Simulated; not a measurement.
All-electron atom: Rg in [Rn] 5f13 6d9 7s1 7p2 (a chosen configuration; the ground configuration is not known).

Calculated with a radial shooting solver on a logarithmic mesh with Libxc functionals: scalar-relativistic Kohn-Sham, LDA (Slater exchange, Perdew-Wang correlation), spin-unpolarised, spherical densities, finite nucleus; Fermi nuclear charge, rms radius 6.05 fm (estimated from 0.836 A^(1/3) + 0.57 fm).

Energy parts (Ry):
part                        energy
total                  -91513.4679
kinetic                120091.7456
electron-nucleus      -242923.9155
Hartree                 32615.9995
exchange-correlation    -1297.2975

Orbitals (lengths in bohr, moments of r in powers of bohr; <r^-3> diverges for s and p1/2; r(90%) holds 90 % of the orbital's charge):
orbital,occ.,eigenvalue (Ry),<r^-3>,r(90%)
1s,2,-13770.86,-,0.0190
2s,2,-2791.271,-,0.0664
2p,6,-2112.667,111100,0.0692
3s,2,-746.6306,-,0.161
3p,6,-565.3502,29110,0.178
3d,10,-452.8549,2591,0.169
4s,2,-212.4803,-,0.334
4p,6,-153.7857,8414,0.376
4d,10,-111.0000,705.4,0.397
4f,14,-70.94508,165.5,0.390
5s,2,-55.11404,-,0.648
5p,6,-35.54531,2404,0.753
5d,10,-19.99760,177.5,0.865
6s,2,-10.20717,-,1.32
5f,13,-5.73372,30.09,1.08
6p,6,-4.92733,485.1,1.67
6d,9,-1.03182,20.86,2.53
7s,1,-0.98741,-,3.42
7p,2,-0.23969,33.10,5.75

The highest occupied level is 7p at -3.261 eV. The electron density at the nucleus is 3.678e+07 e/bohr^3 (large components only). Summed over all electrons, <r^2> = 97.18 bohr^2, which gives a Langevin (diamagnetic) susceptibility term of -77 x 10^-6 cm^3/mol.

Cost: the calculation behind this took 0.21 s on one thread (processor not recorded).
